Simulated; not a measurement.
Cartesian coordinates in Å:
```
F -1.192 -0.674 -1.344
C -0.927 -1.036 -0.096
F 0.067 -1.913 -0.132
F -2.003 -1.635 0.408
S -0.592 0.377 1.000
C 0.878 1.067 0.179
F 1.900 0.223 0.148
F 1.228 2.128 0.901
F 0.641 1.462 -1.064
```

Charge 0, multiplicity 1.

Problem. List the PBE/def2-TZVPP orbital energies in eV. (An estimate is asked.)

Solution. Computed: Occupied: -2397.27, -661.77, -661.76, -661.68, -661.68, -661.68, -661.68, -276.70, -276.70, -210.22, -156.42, -156.30, -156.08, -34.05, -33.96, -31.61, -31.56, -31.55, -31.47, -21.04, -18.29, -17.30, -15.62, -15.61, -15.49, -15.36, -15.03, -13.08, -12.04, -11.99, -11.87, -11.81, -11.18, -11.16, -10.80, -10.69, -10.32, -10.20, -9.67, -9.24, -7.25. Lowest empty: -1.85, -0.29, 0.91, 1.21, 1.92, 2.46, 2.76, 3.66.
